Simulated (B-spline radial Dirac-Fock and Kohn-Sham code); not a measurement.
Z = 97 (berkelium), transition energy 34 keV. These are calculated numbers from a radial B-spline solver; the model is a Dirac-Hartree-Slater potential of the neutral atom with a Latter tail (no hole, which puts coefficients of high multipoles low close above an edge), finite nucleus with surface currents. The K shell is not open to conversion at this energy. Subshells that would emit electrons below 1 keV are left out.

Question: A pure transition shows α(L) = 139, L1/L2 = 7.76 and L1/L3 = 197. What is its multipolarity?
A. E1
B. M3
C. M4
D. M2
E. E4
F. E3
G. E2
H. M1

Answer: H. For comparison, α(L), L1/L2, L1/L3 are E1 1.77, 0.561, 0.474; E2 2650, 0.0343, 0.0395; E3 153000, 0.0127, 0.0146; E4 2.73e+06, 0.00651, 0.00587; M2 11000, 20.1, 1.93; M3 1.07e+06, 31.3, 0.122; M4 4.63e+07, 34.6, 0.0205.
